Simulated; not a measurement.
Consider the ligand exchange at a Zr–N bond: `C[N](C)[Zr]([F])([F])[NH]C(C)(C)C` + HI → `C[N](C)[Zr]([F])([F])[I]` + `CC(C)(C)N`.

Calculated with an electronic-structure code (gas phase, PBE0-D4/def2-TZVP geometries, no zero-point term in ΔE). CCSD(T)/CBS is the MP2 limit (def2-TZVPP, def2-QZVPP) plus CCSD(T) − MP2 in def2-TZVPP, frozen cores. def2 core potentials past Kr. For I, Zr outer-core shells are correlated without core-valence functions, which leaves a few kJ/mol of doubt a bond. Each species was taken in one conformer, which may not be the lowest.

```
                            species  CCSD(T)/CBS(def2) energy (Eh)
`C[N](C)[Zr]([F])([F])[NH]C(C)(C)C`                     -594.17568
                                 HI                     -298.03592
         `C[N](C)[Zr]([F])([F])[I]`                     -678.69901
                        `CC(C)(C)N`                     -213.54812
```

Work out ΔE.

ΔE = (-678.69901) + (-213.54812) − (-594.17568) − (-298.03592) = -0.03553 Eh = -22.3 kcal/mol.

Largest T1 diagnostic among the species: 0.015.

From BLYP to BHLYP (50 % exact exchange), in def2-TZVPP and without D4, ΔE moves by −1.9 kcal/mol. Leaving LDA and LC-ωPBE aside and taking each functional with its dispersion term where it has one, the values, not all of them listed here, spread over 5.5 kcal/mol, from PBE-QIDH to BLYP-D4. LDA lies +3.6 kcal/mol from PBE without D4. The D4 term adds +3.4 kcal/mol with B3LYP and +2.1 kcal/mol with PBE0; it sums over pairs of atoms, weighted by their polarisabilities, and B3LYP, whose exchange is more repulsive, gets the larger term.

B3LYP here is the variant with VWN-RPA as its local correlation; programs differ in this.

Wall-clock times of runs on species here (2 to 16 atoms): CCSD(T)/def2-QZVPP single point, 2.6 s on 2 threads; PBE0-D4/def2-TZVP vibrational analysis (3 runs), 3.6 s to 5.1 min each on 2 to 4 threads, plus one NVIDIA H100 GPU for one of the runs. The processor was AMD EPYC 7R13 (where recorded). Some hosts and some GPUs were shared, so the times are rough. The program was a development build.
